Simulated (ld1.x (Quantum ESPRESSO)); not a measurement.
Building the RRKJ potential for Ra (Z = 88) (PBE, scalar-relativistic).

The input file (ld1.x (Quantum ESPRESSO) 7.5):

```
&input
   title='Ra', zed=88., rel=1, dft='PBE', iswitch=3,
   config='[Rn] 5f-2 6d0 7s1 7p1',
   nld=4, rlderiv=4.35, eminld=-5.0, emaxld=5.0, deld=0.02
 /
 &inputp
   pseudotype=2, tm=.false., rho0=0.02, lloc=-1, rcloc=2.00,
   nlcc=.false.,
   file_pseudopw='Ra.UPF', file_wfcaegen='ae.wfc', file_wfcncgen='nc.wfc', file_beta='beta', file_chi='chi'
 /
4
6S  1  0   2.00   0.00  2.15  2.15  0.0
6P  2  1   6.00   0.00  3.60  3.60  0.0
6D  3  2   0.00   0.00  4.00  4.00  0.0
5F  4  3  -2.00  -0.15  3.10  3.10  0.0
 &test
   configts(1)='6s2 6p6 6d0 7s1 7p1'
 /
```

Command:

```bash
ld1.x < Ra.in > Ra.out
```

The program printed (shortened: banner, matrices, multipoles, cross overlaps and the repeated all-electron block are left out):

```
Program LD1 v.7.5
     --------------------------- All-electron run ----------------------------

     Ra
     scalar relativistic calculation

     atomic number is 88.00
     dft =PBE   lsd =0 sic =0 latt =0  beta=0.20 tr2=1.0E-14
     Exchange-correlation= PBE
                           (   1   4   3   4   0   0   0)
     mesh =1287 r(mesh) =  99.25211 a.u. xmin = -7.00 dx = 0.01250
     1 Ry =  13.60569312 eV, c = 137.03599908

     n l     nl                  e(Ry)          e(Ha)          e(eV)
     1 0     1S 1( 2.00)     -7661.9038     -3830.9519   -104245.5113
     2 0     2S 1( 2.00)     -1408.1486      -704.0743    -19158.8371
     2 1     2P 1( 6.00)     -1185.8749      -592.9375    -16134.6505
     3 0     3S 1( 2.00)      -349.3746      -174.6873     -4753.4836
     3 1     3P 1( 6.00)      -286.9633      -143.4817     -3904.3352
     4 0     4S 1( 2.00)       -85.7959       -42.8980     -1167.3132
     4 1     4P 1( 6.00)       -65.3857       -32.6929      -889.6181
     3 2     3D 1(10.00)      -229.2522      -114.6261     -3119.1348
     5 0     5S 1( 2.00)       -17.9234        -8.9617      -243.8603
     5 1     5P 1( 6.00)       -11.8350        -5.9175      -161.0240
     4 2     4D 1(10.00)       -43.6375       -21.8187      -593.7184
     6 0     6S 1( 2.00)        -2.6721        -1.3360       -36.3555
     5 2     5D 1(10.00)        -5.1891        -2.5946       -70.6015
     4 3     4F 1(14.00)       -20.1323       -10.0662      -273.9144
     6 1     6P 1( 6.00)        -1.3171        -0.6586       -17.9201
     6 2     6D 1( 0.00)        -0.1618        -0.0809        -2.2014
     7 0     7S 1( 1.00)        -0.2954        -0.1477        -4.0195
     7 1     7P 1( 1.00)        -0.1185        -0.0593        -1.6127

     final scf error:  7.6E-15 reached in  35 iterations

     Etot =  -49948.457627 Ry,  -24974.228813 Ha, -679583.386436 eV

     Ekin =   57794.458865 Ry,   28897.229433 Ha,  786333.671531 eV
     Encl = -125665.702999 Ry,  -62832.851499 Ha,-1709768.991089 eV
     Eh   =   18795.234726 Ry,    9397.617363 Ha,  255722.195857 eV
     Exc  =    -872.448219 Ry,    -436.224110 Ha,  -11870.262735 eV

     normalization and overlap integrals

     s(1S/1S) =  1.000000  <r> =   0.0145  <r2> =    0.0003  r(max) =   0.0087
     s(2S/2S) =  1.000000  <r> =   0.0612  <r2> =    0.0044  r(max) =   0.0516
     s(2P/2P) =  1.000000  <r> =   0.0564  <r2> =    0.0039  r(max) =   0.0438
     s(3S/3S) =  1.000000  <r> =   0.1578  <r2> =    0.0285  r(max) =   0.1455
     s(3P/3P) =  1.000000  <r> =   0.1611  <r2> =    0.0301  r(max) =   0.1474
     s(4S/4S) =  1.000000  <r> =   0.3438  <r2> =    0.1333  r(max) =   0.3239
     s(4P/4P) =  1.000000  <r> =   0.3687  <r2> =    0.1543  r(max) =   0.3448
     s(3D/3D) =  1.000000  <r> =   0.1463  <r2> =    0.0250  r(max) =   0.1207
     s(5S/5S) =  1.000000  <r> =   0.7314  <r2> =    0.5980  r(max) =   0.6857
     s(5P/5P) =  1.000000  <r> =   0.8255  <r2> =    0.7652  r(max) =   0.7673
     s(4D/4D) =  1.000000  <r> =   0.3842  <r2> =    0.1700  r(max) =   0.3491
     s(6S/6S) =  1.000000  <r> =   1.6727  <r2> =    3.1289  r(max) =   1.5260
     s(5D/5D) =  1.000000  <r> =   0.9957  <r2> =    1.1295  r(max) =   0.8804
     s(4F/4F) =  1.000000  <r> =   0.3877  <r2> =    0.1772  r(max) =   0.3081
     s(6P/6P) =  1.000000  <r> =   2.0850  <r2> =    4.9025  r(max) =   1.8407
     s(6D/6D) =  1.000000  <r> =   4.0066  <r2> =   19.3086  r(max) =   2.8868
     s(7S/7S) =  1.000000  <r> =   4.6436  <r2> =   24.3361  r(max) =   3.9955
     s(7P/7P) =  1.000000  <r> =   6.5774  <r2> =   48.8976  r(max) =   5.6699

     ------------------------ End of All-electron run ------------------------

     --------------------- Generating NC pseudopotential ---------------------

      Generating local potential from pseudized AE potential:
      Matching radius rcloc =   2.0000

      Local pseudo, rcloc= 2.009 Estimated cut-off energy=     6.14 Ry

      Wfc   6S  rcut= 2.166  Estimated cut-off energy=       11.12 Ry
      Using 4 Bessel functions for this wfc, rho(0) = 0.020
      This function has    0 nodes for 0 < r <    2.166

      Wfc   6P  rcut= 3.570  Estimated cut-off energy=       14.63 Ry
      This function has    0 nodes for 0 < r <    3.570

      Wfc   6D  rcut= 4.046  Estimated cut-off energy=       14.21 Ry
      This function has    0 nodes for 0 < r <    4.046

      Wfc   5F  rcut= 3.073  Estimated cut-off energy=       30.24 Ry
      This function has    0 nodes for 0 < r <    3.073

       Warning: n=2, l=0 expected 1 nodes, found 2
       Setting wfc to zero for this iteration
       (This warning will only be printed once per wavefunction)

     ------------------- End of pseudopotential generation -------------------

     Computing logarithmic derivative in   4.33375
     Message from routine compute phi:
     negative determinant

      ld=  -0.084672 f2ae -0.102557 faenor  0.471523
     Message from routine compute phi:
     negative determinant

      ld=  -0.065534 f2ae  0.045830 faenor  0.481148

       Warning: n=2, l=1 expected 0 nodes, found 1
       Setting wfc to zero for this iteration
       (This warning will only be printed once per wavefunction)

     Computing logarithmic derivative in   4.33375
     Computing the partial wave expansion
     R is outside the sphere for l=    0 j= 0.00
     R is outside the sphere for l=    1 j= 0.00
     R is outside the sphere for l=    2 j= 0.00
     R is outside the sphere for l=    3 j= 0.00

     ---------------------- Testing the pseudopotential ----------------------

     Ra
     scalar relativistic calculation

     atomic number is 88.00   valence charge is 10.00
     dft =PBE   lsd =0 sic =0 latt =0  beta=0.20 tr2=1.0E-14
     mesh =1287 r(mesh) =  99.25211 xmin = -7.00 dx = 0.01250

     n l     nl             e AE (Ry)        e PS (Ry)    De AE-PS (Ry)
     1 0     6S   1( 2.00)       -2.67208       -2.69965        0.02757  !
     2 1     6P   1( 6.00)       -1.31710       -1.33667        0.01956  !
     3 2     6D   1( 0.00)       -0.16180       -0.16520        0.00340
     2 0     7S   1( 1.00)       -0.29543       -0.63572        0.34030  !
     3 1     7P   1( 1.00)       -0.11853       -0.12510        0.00657  !

     eps = 6.4E-15  iter = 34

     Etot =  -49948.457627 Ry,  -24974.228813 Ha, -679583.386436 eV
     Etotps =   -54.839044 Ry,     -27.419522 Ha,    -746.123208 eV

     Ekin =      16.539371 Ry,       8.269686 Ha,     225.029610 eV
     Encl =    -122.119669 Ry,     -61.059835 Ha,   -1661.522746 eV
     Ehrt =      42.896959 Ry,      21.448479 Ha,     583.642857 eV
     Ecxc =      -7.567916 Ry,      -3.783958 Ha,    -102.966747 eV
     Epseu=      15.412211 Ry,       7.706106 Ha,     209.693817 eV

     ---------------------- End of pseudopotential test ----------------------
```

Generation and configuration tests took about 3 s on one core of a shared server CPU.

Transferability test of the new file with ld1.x, input:

```
&input
   title='Ra', zed=88., rel=1, dft='PBE', iswitch=2,
   config='[Rn] 5f-2 6d0 7s1 7p1'
 /
 &test
   file_pseudo='Ra.UPF', nconf=8,
   configts(1)='6s2 6p6 6d0 7s1 7p1',
   configts(2)='6s2 6p6 6d0 7s2 7p0',
   configts(3)='6s2 6p6 6d0 7s1 7p0',
   configts(4)='6s2 6p6 6d0 7s0 7p0',
   configts(5)='6s2 6p6 6d0 7s0 7p1',
   configts(6)='6s2 6p5 6d0 7s2 7p0',
   configts(7)='6s2 6p6 6d0.5 7s1.5 7p0',
   configts(8)='6s1 6p6 6d0 7s2 7p0'
 /
```

```bash
ld1.x < Ra.test.in > Ra.test.out
```

Pseudopotential blocks of its output, shortened (energy terms left out; the distinct warnings before each block abridged to one line each):

```
     BEWARE! Errors in PS-KS equations
     Warning: n=1, l=0 expected 0 nodes, found 1
     Warning: n=2, l=0 expected 1 nodes, found 2
     Warning: n=2, l=1 expected 0 nodes, found 1
     ---------------------- Testing the pseudopotential ----------------------

     n l     nl             e AE (Ry)        e PS (Ry)    De AE-PS (Ry)
     1 0     6S   1( 2.00)       -2.67208       -4.51581        1.84373  !
     2 1     6P   1( 6.00)       -1.31710       -1.31710        0.00000
     3 2     6D   1( 0.00)       -0.16180       -0.16180        0.00000
     2 0     7S   1( 1.00)       -0.29543       -0.29543        0.00000
     3 1     7P   1( 1.00)       -0.11853       -0.15409        0.03556  !

     eps = 5.5E-25  iter =  6

     Etot =  -49948.457627 Ry,  -24974.228813 Ha, -679583.386435 eV
     Etotps =   -17.383760 Ry,      -8.691880 Ha,    -236.518102 eV

     ---------------------- End of pseudopotential test ----------------------

          BEWARE! Errors in PS-KS equations
     ---------------------- Testing the pseudopotential ----------------------

     n l     nl             e AE (Ry)        e PS (Ry)    De AE-PS (Ry)
     1 0     6S   1( 2.00)       -2.56992       -3.34090        0.77098  !
     2 1     6P   1( 6.00)       -1.21853       -0.10967       -1.10887  !
     3 2     6D   1( 0.00)       -0.09640       -0.09640        0.00000
     2 0     7S   1( 2.00)       -0.24118       -0.02171       -0.21947  !
     3 1     7P   1( 0.00)       -0.07414       -0.07414        0.00000

     eps = 1.0E-17  iter = 15

     Etot =  -49948.629694 Ry,  -24974.314847 Ha, -679585.727526 eV
     Etotps =    -7.383212 Ry,      -3.691606 Ha,    -100.453719 eV
     dEtot_ae =      -0.172067 Ry
     dEtot_ps =      10.000548 Ry,   Delta E=     -10.172615 Ry

     ---------------------- End of pseudopotential test ----------------------

          BEWARE! Errors in PS-KS equations
     ---------------------- Testing the pseudopotential ----------------------

     n l     nl             e AE (Ry)        e PS (Ry)    De AE-PS (Ry)
     1 0     6S   1( 2.00)       -2.98740       -4.96263        1.97523  !
     2 1     6P   1( 6.00)       -1.63136       -1.63136        0.00000
     3 2     6D   1( 0.00)       -0.44988       -0.44988        0.00000
     2 0     7S   1( 1.00)       -0.56642       -0.56642        0.00000
     3 1     7P   1( 0.00)       -0.34223       -0.34223        0.00000

     eps = 1.8E-28  iter =  6

     Etot =  -49948.229465 Ry,  -24974.114732 Ha, -679580.282135 eV
     Etotps =   -20.279839 Ry,     -10.139920 Ha,    -275.921266 eV
     dEtot_ae =       0.228162 Ry
     dEtot_ps =      -2.896079 Ry,   Delta E=       3.124241 Ry

     ---------------------- End of pseudopotential test ----------------------

          BEWARE! Errors in PS-KS equations
     ---------------------- Testing the pseudopotential ----------------------

     n l     nl             e AE (Ry)        e PS (Ry)    De AE-PS (Ry)
     1 0     6S   1( 2.00)       -3.47235       -5.40752        1.93516  !
     2 1     6P   1( 6.00)       -2.10639       -2.10639        0.00000
     3 2     6D   1( 0.00)       -0.85801       -0.85801        0.00000
     2 0     7S   1( 0.00)       -0.92561       -0.92561        0.00000
     3 1     7P   1( 0.00)       -0.63317       -0.63317        0.00000

     eps = 2.0E-28  iter =  6

     Etot =  -49947.483654 Ry,  -24973.741827 Ha, -679570.134856 eV
     Etotps =   -23.453355 Ry,     -11.726678 Ha,    -319.099157 eV
     dEtot_ae =       0.973973 Ry
     dEtot_ps =      -6.069596 Ry,   Delta E=       7.043569 Ry

     ---------------------- End of pseudopotential test ----------------------

          BEWARE! Errors in PS-KS equations
     ---------------------- Testing the pseudopotential ----------------------

     n l     nl             e AE (Ry)        e PS (Ry)    De AE-PS (Ry)
     1 0     6S   1( 2.00)       -3.08394       -4.91107        1.82714  !
     2 1     6P   1( 6.00)       -1.72288       -0.51687       -1.20602  !
     3 2     6D   1( 0.00)       -0.51430       -0.51430        0.00000
     2 0     7S   1( 0.00)       -0.61904       -0.61904        0.00000
     3 1     7P   1( 1.00)       -0.39418       -0.51244        0.11825  !

     eps = 9.6E-15  iter = 23

     Etot =  -49948.004637 Ry,  -24974.002319 Ha, -679577.223198 eV
     Etotps =   -13.435770 Ry,      -6.717885 Ha,    -182.802969 eV
     dEtot_ae =       0.452990 Ry
     dEtot_ps =       3.947989 Ry,   Delta E=      -3.495000 Ry

     ---------------------- End of pseudopotential test ----------------------

          BEWARE! Errors in PS-KS equations
     ---------------------- Testing the pseudopotential ----------------------

     n l     nl             e AE (Ry)        e PS (Ry)    De AE-PS (Ry)
     1 0     6S   1( 2.00)       -3.25424       -5.28335        2.02912  !
     2 1     6P   1( 5.00)       -1.85503       -1.85503        0.00000
     3 2     6D   1( 0.00)       -0.57975       -0.57975        0.00000
     2 0     7S   1( 2.00)       -0.66235       -0.66235        0.00000
     3 1     7P   1( 0.00)       -0.40086       -0.40086        0.00000

     eps = 1.5E-28  iter =  6

     Etot =  -49947.101109 Ry,  -24973.550555 Ha, -679564.930076 eV
     Etotps =   -21.166561 Ry,     -10.583280 Ha,    -287.985733 eV
     dEtot_ae =       1.356517 Ry
     dEtot_ps =      -3.782801 Ry,   Delta E=       5.139318 Ry

     ---------------------- End of pseudopotential test ----------------------

          BEWARE! Errors in PS-KS equations
     ---------------------- Testing the pseudopotential ----------------------

     n l     nl             e AE (Ry)        e PS (Ry)    De AE-PS (Ry)
     1 0     6S   1( 2.00)       -2.55068       -3.31589        0.76520  !
     2 1     6P   1( 6.00)       -1.20190       -0.10817       -1.09373  !
     3 2     6D   1( 0.50)       -0.08846       -0.08846        0.00000
     2 0     7S   1( 1.50)       -0.23432       -0.02109       -0.21323  !
     3 1     7P   1( 0.00)       -0.07231       -0.07231        0.00000

     eps = 9.4E-17  iter = 20

     Etot =  -49948.557130 Ry,  -24974.278565 Ha, -679584.740251 eV
     Etotps =    -7.356664 Ry,      -3.678332 Ha,    -100.092510 eV
     dEtot_ae =      -0.099504 Ry
     dEtot_ps =      10.027096 Ry,   Delta E=     -10.126600 Ry

     ---------------------- End of pseudopotential test ----------------------

          BEWARE! Errors in PS-KS equations
     ---------------------- Testing the pseudopotential ----------------------

     n l     nl             e AE (Ry)        e PS (Ry)    De AE-PS (Ry)
     1 0     6S   1( 1.00)       -3.32102       -5.44976        2.12874  !
     2 1     6P   1( 6.00)       -1.90404       -1.90404        0.00000
     3 2     6D   1( 0.00)       -0.59744       -0.59744        0.00000
     2 0     7S   1( 2.00)       -0.66861       -0.66861        0.00000
     3 1     7P   1( 0.00)       -0.40262       -0.40262        0.00000

     eps = 5.0E-29  iter =  6

     Etot =  -49945.693220 Ry,  -24972.846610 Ha, -679545.774768 eV
     Etotps =   -18.211223 Ry,      -9.105611 Ha,    -247.776310 eV
     dEtot_ae =       2.764407 Ry
     dEtot_ps =      -0.827463 Ry,   Delta E=       3.591870 Ry

     ---------------------- End of pseudopotential test ----------------------
```
